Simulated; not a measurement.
Results of a calculation; reference values are marked as such.
Polarisability of neutral einsteinium, [Rn] 5f11 7s2, at imaginary frequency. Level of theory: scalar-relativistic Kohn-Sham, LDA (Slater exchange, Perdew-Wang correlation), spin-polarised, spherical densities, finite nucleus; open shells are filled with parallel spins first (spin-orbit coupling, left out, can overturn this in heavy ions); Fermi nuclear charge, rms radius 5.85 fm (estimated from 0.836 A^(1/3) + 0.57 fm) (a radial shooting solver on a logarithmic mesh with Libxc functionals). Response by self-consistent Sternheimer equations with the Hartree and adiabatic LDA kernel, the relativistic mass of each level held fixed and spin-orbit coupling left out.

w (hartree)  alpha1(iw) (bohr^3)
0.00266                    113.6
0.0143                     112.5
0.0360                     107.1
0.0697                     92.97
0.118                      70.67
0.186                      47.67
0.280                      30.20
0.413                      18.99
0.605                      12.22
0.892                      7.970
1.35                       5.063
2.12                       2.957
3.59                       1.479
6.94                      0.5590
17.5                      0.1232

Static values: alpha1 = 113.6 bohr^3 (16.84 angstrom^3; uncoupled 205.5). C6 = 1597, triple-dipole C9 = 127200 atomic units. One-pole (London) frequency 4 C6 / (3 alpha1^2) = 0.165 hartree, against 0.142 for minus the highest occupied eigenvalue. Recommended static value: 118 bohr^3 (Schwerdtfeger and Nagle, 2023 table).

The run behind this took 2.9 s on one thread (processor not recorded).
